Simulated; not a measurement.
Fr2+, 85 electrons, occupied as [Xe] 4f14 5d8 6s2 6p5 5f2 (not the ground configuration). All-electron calculation, Dirac Kohn-Sham, RPBE, spin-unpolarised, spherical densities, finite nucleus; open shells are shared between the two j in proportion to 2j + 1; Fermi nuclear charge, rms radius 5.6951 fm. Program: a radial shooting solver on a logarithmic mesh with Libxc functionals.

Spin-orbit splittings of the eigenvalues, e(l+1/2) - e(l-1/2), with zeta = 2 splitting/(2l+1) and mean radii in bohr:

| shell | occ. | splitting (eV) | zeta (eV) | <r> j=l-1/2 | <r> j=l+1/2 |
|---|---|---|---|---|---|
| 2p | 6 | 2909 | 1939 | 0.05011 | 0.05967 |
| 3p | 6 | 660.1 | 440.0 | 0.1506 | 0.1679 |
| 3d | 10 | ? | ? | 0.1453 | 0.1505 |
| 4p | 6 | 167.0 | 111.3 | 0.3495 | 0.3848 |
| 4d | 10 | 31.10 | 12.44 | 0.3848 | 0.3957 |
| 4f | 14 | 7.637 | 2.182 | 0.3938 | 0.3995 |
| 5p | 6 | 36.50 | 24.33 | 0.7836 | 0.8629 |
| 5d | 8 | 5.259 | 2.104 | 0.9929 | 1.023 |
| 5f | 2 | 0.3440 | 0.09830 | 2.038 | 2.101 |
| 6p | 5 | 5.769 | 3.846 | 1.894 | 2.114 |
| 6d | 0 | 0.4558 | 0.1823 | 3.093 | 3.197 |
| 7p | 0 | 0.9080 | 0.6053 | 4.658 | 5.037 |

Estimate the 3d splitting.

Answer. 137.6 eV (zeta = 55.04 eV).

The calculation behind this took 0.25 s on one thread of Intel Xeon Platinum 8488C. The host was shared with other jobs.
